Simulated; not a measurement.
One change: `C=CC(=O)OCC` becomes `CCOC(=O)CC`.

PBE0-D4/def2-TZVP geometries, multiplicity 1. Each molecule was computed in one conformer, which needn't be the lowest.

```tsv
property	`C=CC(=O)OCC`
LUMO energy (PBE/def2-TZVPP) / eV	-2.28
HOMO energy (PBE/def2-TZVPP) / eV	-6.36
HOMO energy (PBE0/def2-TZVPP) / eV	-8.03
LUMO energy (PBE0/def2-TZVPP) / eV	-1.32
HOMO–LUMO gap (PBE/def2-TZVPP) / eV	4.07
HOMO–LUMO gap (B3LYP/def2-TZVPP) / eV	6.22
```

(1) Give the same properties after the change, and the shifts. (Estimate.)

Results:

(1) The program gave:
```tsv
property	`CCOC(=O)CC`	shift
LUMO energy (PBE/def2-TZVPP) / eV	-0.68	1.60
HOMO energy (PBE/def2-TZVPP) / eV	-6.23	0.13
HOMO energy (PBE0/def2-TZVPP) / eV	-7.89	0.14
LUMO energy (PBE0/def2-TZVPP) / eV	0.46	1.78
HOMO–LUMO gap (PBE/def2-TZVPP) / eV	5.54	1.47
HOMO–LUMO gap (B3LYP/def2-TZVPP) / eV	7.80	1.58
```

With PBE0 the HOMO rises by 0.14 eV and the LUMO rises by 1.78 eV, so the gap widens by about 1.64 eV. PBE moves the HOMO by 0.13 eV and ωB97M-V by 0.14 eV.

B3LYP here is the variant with VWN-RPA as its local correlation; programs differ in this.

Positive LUMOs are unbound, so they and the gaps depend on the basis.

Wall-clock times of runs on species here (15 to 17 atoms): PBE0-D4/def2-TZVPP single point (2 runs), 2.4 to 8.5 s each; wB97M-V/def2-TZVPP single point (2 runs), 4.4 to 15 s each; PBE0-D4/def2-TZVP relaxation (2 runs), 18 to 52 s each. They ran on one NVIDIA H100 GPU, with 2 threads of AMD EPYC 7R13. The hosts and some GPUs were shared with other jobs. The program was a development build.
